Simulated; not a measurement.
Program: an electronic-structure code.

Input file:

```yaml
crystal:
  periodic: [false, false, false]
  atoms:
    - { symbol: C, position_ang: [0.282802, -0.821849, -1.741623] }
    - { symbol: Si, position_ang: [0.890866, 0.143304, -0.247275] }
    - { symbol: C, position_ang: [-0.391365, 0.010575, 1.13271] }
    - { symbol: Cl, position_ang: [-0.765591, -1.631335, 1.65335] }
    - { symbol: C, position_ang: [-1.046345, 1.006092, 1.73917] }
    - { symbol: F, position_ang: [-0.835548, 2.284154, 1.409604] }
    - { symbol: H, position_ang: [0.052022, -1.859662, -1.454817] }
    - { symbol: H, position_ang: [-0.631784, -0.366915, -2.153754] }
    - { symbol: H, position_ang: [1.047114, -0.842769, -2.534814] }
    - { symbol: H, position_ang: [1.103028, 1.581105, -0.568721] }
    - { symbol: H, position_ang: [2.162743, -0.440959, 0.268027] }
    - { symbol: H, position_ang: [-1.790841, 0.88306, 2.532042] }
basis:
  gaussian: { orbitals: def2-SVP }
hamiltonian:
  xc: b3lyp
  dispersion: d4
neb:
  order_check: false
  images: 9
  f_tol: 0.05
  max_iterations: 8
  initial_path: idpp
  final_atoms:
    - { symbol: C, position_ang: [0.29193312, -0.8416349, -1.74715539] }
    - { symbol: Si, position_ang: [0.89034678, 0.12261457, -0.2503816] }
    - { symbol: C, position_ang: [-0.39625716, 0.029296, 1.1198233] }
    - { symbol: Cl, position_ang: [-0.84370403, -1.58399397, 1.65138415] }
    - { symbol: C, position_ang: [-0.98028255, 1.09300071, 1.68308263] }
    - { symbol: F, position_ang: [-1.89562912, 1.0173272, 2.64423907] }
    - { symbol: H, position_ang: [0.05750416, -1.87746654, -1.45551727] }
    - { symbol: H, position_ang: [-0.62078418, -0.38788308, -2.16452732] }
    - { symbol: H, position_ang: [1.05970106, -0.86953661, -2.53666735] }
    - { symbol: H, position_ang: [1.08900989, 1.56969425, -0.56289706] }
    - { symbol: H, position_ang: [2.16970402, -0.44799053, 0.26051104] }
    - { symbol: H, position_ang: [-0.74444099, 2.12137389, 1.39200481] }
  n_images: 5
```

Command:

```bash
$ dft run input.yaml --threads 2 --pin off --max-ram 3072MiB --backend cpu --events-out ev --progress --plain --runs-dir out
```

Problem. Does this input run?

Solution. The input was rejected before any iteration.

```
Error: YAML parse error: error: line 40 column 3: unknown field `n_images`, expected one of images, spring, climbing, order_check, relax_end_points, f_tol, exx_force_gate, max_iterations, max_displacement, density_extrapolation, optimiser, initial_path, freeze_fraction, magnetization_jump, magnetization_bend, levels_near_fermi, parallel_images, constraints, final_atoms
  --> <input>:40:3
   |
38 |     - { symbol: H, position_ang: [2.16970402, -0.44799053, 0.260511…
39 |     - { symbol: H, position_ang: [-0.74444099, 2.12137389, 1.392004…
40 |   n_images: 5
   |   ^ unknown field `n_images`, expected one of images, spring, climbing, order_check, relax_end_points, f_tol, exx_force_gate, max_iterations, max_displacement, density_extrapolation, optimiser, initial_path, freeze_fraction, magnetization_jump, magnetization_bend, levels_near_fermi, parallel_images, constraints, final_atoms
```

The B3LYP-D4/def2-SVP path search behind this (12 atoms in its input) lasted 0.02 s of wall time on 2 threads of Arm Neoverse V1. The host was shared, so the time is rough. The program was a development build.
